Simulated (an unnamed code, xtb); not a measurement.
One start relaxed at several levels (xtb for GFN2-xTB, else the unnamed code in def2-TZVP with def2 ECPs; the unnamed code runs restricted): tellurium hexafluoride (intended: SMILES F[Te](F)(F)(F)(F)F), all coordinates scaled by 1.25.

```xyz
7

F      1.4383     0.0912    -1.8589
Te    -0.0023    -0.0022     0.0009
F     -1.7205     0.9338    -1.3101
F      1.7392    -0.8896     1.3087
F     -0.6417    -2.1720    -0.6279
F      0.6611     2.1571     0.6608
F     -1.4739    -0.1183     1.8265
```
Charge 0, spin multiplicity 1.

Bonds are judged by distance (1.2 times the sum of covalent radii, 1.32 for bridging hydrogen, 1.5 where pieces are held stiffly; atoms across a flat four-ring of two O, N, S or halogen bridges, and doubly bridged s-block atoms, are not joined).

```
level     first stationary point  lowering from it (kcal/mol)  final structure  point group  F–Te bonds (Å)  lowest mode (cm⁻¹)  rough cost (core-s, shared machine)
--------  ----------------------  ---------------------------  ---------------  -----------  --------------  ------------------  -----------------------------------
GFN2-xTB                 minimum                          0.0       same bonds           Oh           1.881                 100                                    -
PBE                      minimum                          0.0       same bonds           Oh  1.865 to 1.866                 181                                  200
PBE0                     minimum                          0.0       same bonds           Oh           1.830                 196                                  500
```
